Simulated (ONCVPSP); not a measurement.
**Building the ONCV potential for lead (Pb) (PBE, scalar-relativistic).**

Input for ONCVPSP 4.0.1:

```
# ATOM AND REFERENCE CONFIGURATION
# atsym  z   nc   nv     iexc    psfile
  Pb 82.00   13    2        4      upf
#
#   n    l    f
    1    0    2.00
    2    0    2.00
    2    1    6.00
    3    0    2.00
    3    1    6.00
    3    2   10.00
    4    0    2.00
    4    1    6.00
    4    2   10.00
    4    3   14.00
    5    0    2.00
    5    1    6.00
    5    2   10.00
    6    0    2.00
    6    1    2.00
#
# PSEUDOPOTENTIAL AND OPTIMIZATION
# lmax
    1
#
#   l,   rc,      ep,       ncon, nbas, qcut
    0    1.95    0.00    3    6    3.00
    1    2.45    0.00    3    8    2.70
#
# LOCAL POTENTIAL
# lloc, lpopt,  rc(5),   dvloc0
    0    5    1.95    0.00
#
# VANDERBILT-KLEINMAN-BYLANDER PROJECTORs
# l, nproj, debl
    0    0    2.30
    1    2    3.60
#
# MODEL CORE CHARGE
# icmod, fcfact, rcfact
    0    0.00    0.00
#
# LOG DERIVATIVE ANALYSIS
# epsh1, epsh2, depsh
   -2.00    5.00    0.02
#
# OUTPUT GRID
# rlmax, drl
    6.00    0.01
#
# TEST CONFIGURATIONS
# ncnf
    4
# nvcnf
#   n    l    f
    2
    6    0    2.00
    6    1    1.00
#
    2
    6    0    2.00
    6    1    0.00
#
    2
    6    0    1.00
    6    1    0.00
#
    2
    6    0    1.00
    6    1    3.00
#
```

Command:

```bash
oncvpsp.x < Pb.dat > Pb.out
```

Resulting log (shortened: citation, most of the input echo, consistency checks and plot data are left out):

```
ONCVPSP  (Optimized Norm-Conservinng Vanderbilt PSeudopotential)
scalar-relativistic version 4.0.1

#   n    l    f        energy (Ha)
    1    0    2.00    -3.2390345E+03
    2    0    2.00    -5.7932867E+02
    2    1    6.00    -4.9682245E+02
    3    0    2.00    -1.3906926E+02
    3    1    6.00    -1.1541788E+02
    3    2   10.00    -9.1324673E+01
    4    0    2.00    -3.1486560E+01
    4    1    6.00    -2.3737587E+01
    4    2   10.00    -1.4776623E+01
    4    3   14.00    -4.8836788E+00
    5    0    2.00    -5.2978488E+00
    5    1    6.00    -3.1543832E+00
    5    2   10.00    -7.7824862E-01
    6    0    2.00    -4.4247095E-01
    6    1    2.00    -1.2853929E-01

Reference configufation results
  iterations    22
  all-electron total energy (Ha)   -2.08819075D+04

Begin loop to  construct optimized pseudo wave functions
and semi-local pseudopoentials for all angular momenta

Calculating optimized projector #   1

 for l=   0

    Fraction of norm inside rc  0.355483
    Optimizing pswf for qcut=   3.01 a_B^-1,  ecut=   4.52 Ha
    Residual kinetic energy error=  6.71D-03 Ha

    Energy error per electron        Cutoff
         Ha          eV             Ha
         0.01000     0.27211        4.13
         0.00100     0.02721       16.35
         0.00010     0.00272       24.79
         0.00001     0.00027       51.00

   Wellstate for l =  1  n =  9
     eigenvalue =   3.4715
     asymptotic potential =   3.9715
     half-point radius =  4.5308

Calculating optimized projector #   1

 for l=   1

    Fraction of norm inside rc  0.265225
    Optimizing pswf for qcut=   2.70 a_B^-1,  ecut=   3.65 Ha
    Residual kinetic energy error=  1.23D-03 Ha

    Energy error per electron        Cutoff
         Ha          eV             Ha
         0.01000     0.27211        1.10
         0.00100     0.02721        3.97
         0.00010     0.00272       32.14
         0.00001     0.00027       51.70

Calculating optimized projector #   2

 for l=   1

    Fraction of norm inside rc  0.126620
    Optimizing pswf for qcut=   2.70 a_B^-1,  ecut=   3.65 Ha
    Residual kinetic energy error=  1.50D-01 Ha

    Energy error per electron        Cutoff
         Ha          eV             Ha
         0.01000     0.27211       10.67
         0.00100     0.02721       42.19
         0.00010     0.00272       60.37

Construct Vanderbilt / Kleinmman-Bylander projectors

B matrix Hermiticity error, ll=   1
   1   2    1.6000E-04

  Orthonormal projector coefficients  4.1509E+00  1.5768E+00

Pseudoatom total energy   -3.448120

Diagnostic tests using Vanderbilt-Kleinman-Bylander pseudopotentials
  1 or more projectors used as specified by nproj input data

   l    rcore       rmatch      e in        delta e   norm test  slope test

   0   1.9510900   2.0103293  -0.4424710   0.0000155   1.0000151   1.0007144

   1   2.4637608   2.5385659  -0.1285393   0.0000481   1.0001667   0.9969856
   1   2.4637608   2.5385659   3.4714607   0.0006916   1.0002124   1.0002124

 Testing for bound ghosts
   n   l    E NL Schr. Eq   E Basis Diag.   E Cutoff

   2   1       -0.128491       -0.122053     49.53

 Testing for highly-localized positive-energy ghosts
       l    <radius>/rc     E Basis Diag.   E Cutoff

Test configuration 0

   n   l     f        eae           eps        diff
   1   0  2.0000-3239.03445423
   2   0  2.0000 -579.32866961
   2   1  6.0000 -496.82245232
   3   0  2.0000 -139.06925552
   3   1  6.0000 -115.41787571
   3   2 10.0000  -91.32467310
   4   0  2.0000  -31.48655995
   4   1  6.0000  -23.73758743
   4   2 10.0000  -14.77662339
   4   3 14.0000   -4.88367876
   5   0  2.0000   -5.29784881
   5   1  6.0000   -3.15438321
   5   2 10.0000   -0.77824862
   6   0  2.0000   -0.44247095   -0.44245542    1.55D-05
   6   1  2.0000   -0.12853929   -0.12849116    4.81D-05

    Total energies and differences
      AE_ref= -2.08819075D+04  AE_tst= -2.08819075D+04  dif=  0.00D+00
      PS_ref= -3.44812039D+00  PS_tst= -3.44812039D+00  dif= -3.11D-15
      PSP excitation error=  3.11D-15

Test configuration 1

   n   l     f        eae           eps        diff
   1   0  2.0000-3239.31894274
   2   0  2.0000 -579.61223514
   2   1  6.0000 -497.10609266
   3   0  2.0000 -139.35262244
   3   1  6.0000 -115.70125137
   3   2 10.0000  -91.60800694
   4   0  2.0000  -31.76984434
   4   1  6.0000  -24.02086295
   4   2 10.0000  -15.05986909
   4   3 14.0000   -5.16689211
   5   0  2.0000   -5.58083460
   5   1  6.0000   -3.43752466
   5   2 10.0000   -1.06031038
   6   0  2.0000   -0.70661687   -0.70756837   -9.52D-04
   6   1  1.0000   -0.36222222   -0.36109545    1.13D-03

    Total energies and differences
      AE_ref= -2.08819075D+04  AE_tst= -2.08816658D+04  dif=  2.42D-01
      PS_ref= -3.44812039D+00  PS_tst= -3.20683094D+00  dif=  2.41D-01
      PSP excitation error=  3.65D-04

Test configuration 2

   n   l     f        eae           eps        diff
   1   0  2.0000-3239.65592507
   2   0  2.0000 -579.94728826
   2   1  6.0000 -497.44129063
   3   0  2.0000 -139.68721944
   3   1  6.0000 -116.03586365
   3   2 10.0000  -91.94254402
   4   0  2.0000  -32.10419988
   4   1  6.0000  -24.35518634
   4   2 10.0000  -15.39411758
   4   3 14.0000   -5.50105429
   5   0  2.0000   -5.91422626
   5   1  6.0000   -3.77095058
   5   2 10.0000   -1.39084196
   6   0  2.0000   -1.00851265   -1.00918116   -6.69D-04

    Total energies and differences
      AE_ref= -2.08819075D+04  AE_tst= -2.08811717D+04  dif=  7.36D-01
      PS_ref= -3.44812039D+00  PS_tst= -2.71536497D+00  dif=  7.33D-01
      PSP excitation error=  2.99D-03

Test configuration 3

   n   l     f        eae           eps        diff
   1   0  2.0000-3240.10002336
   2   0  2.0000 -580.38714100
   2   1  6.0000 -497.88124369
   3   0  2.0000 -140.12685362
   3   1  6.0000 -116.47550149
   3   2 10.0000  -92.38198669
   4   0  2.0000  -32.54357021
   4   1  6.0000  -24.79442974
   4   2 10.0000  -15.83313271
   4   3 14.0000   -5.93987984
   5   0  2.0000   -6.35113799
   5   1  6.0000   -4.20697571
   5   2 10.0000   -1.81672019
   6   0  1.0000   -1.37769866   -1.36756987    1.01D-02

    Total energies and differences
      AE_ref= -2.08819075D+04  AE_tst= -2.08799807D+04  dif=  1.93D+00
      PS_ref= -3.44812039D+00  PS_tst= -1.52669531D+00  dif=  1.92D+00
      PSP excitation error=  5.38D-03

Test configuration 4

   n   l     f        eae           eps        diff
   1   0  2.0000-3239.10229639
   2   0  2.0000 -579.39519628
   2   1  6.0000 -496.88890046
   3   0  2.0000 -139.13629650
   3   1  6.0000 -115.48490567
   3   2 10.0000  -91.39159658
   4   0  2.0000  -31.55383751
   4   1  6.0000  -23.80482086
   4   2 10.0000  -14.84377500
   4   3 14.0000   -4.95081858
   5   0  2.0000   -5.36499665
   5   1  6.0000   -3.22128427
   5   2 10.0000   -0.84058823
   6   0  1.0000   -0.48304225   -0.48166553    1.38D-03
   6   1  3.0000   -0.15501384   -0.15574547   -7.32D-04

    Total energies and differences
      AE_ref= -2.08819075D+04  AE_tst= -2.08815864D+04  dif=  3.21D-01
      PS_ref= -3.44812039D+00  PS_tst= -3.12795870D+00  dif=  3.20D-01
      PSP excitation error=  9.00D-04
```

The run took about 3.5 s on one core of a shared server CPU.
